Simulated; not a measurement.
Species: Rb II. Configuration: [Kr] (the NIST ground configuration). Method: Dirac Kohn-Sham, PBE, spin-unpolarised, spherical densities, finite nucleus; Fermi nuclear charge, rms radius 4.2036 fm; computed with a radial shooting solver on a logarithmic mesh with Libxc functionals.

Spin-orbit splittings of the eigenvalues, e(l+1/2) - e(l-1/2), with zeta = 2 splitting/(2l+1) and mean radii in bohr:

shell  occ.  splitting (eV)  zeta (eV)  <r> j=l-1/2  <r> j=l+1/2
2p        6           60.78      40.52       0.1523       0.1563
3p        6           9.131      6.087       0.5116       0.5221
3d       10           1.550     0.6200       0.5231       0.5269
4p        6          0.8870     0.5913        1.690        1.727

Time and hardware: the run behind this took 0.15 s of wall time on one thread (processor not recorded).
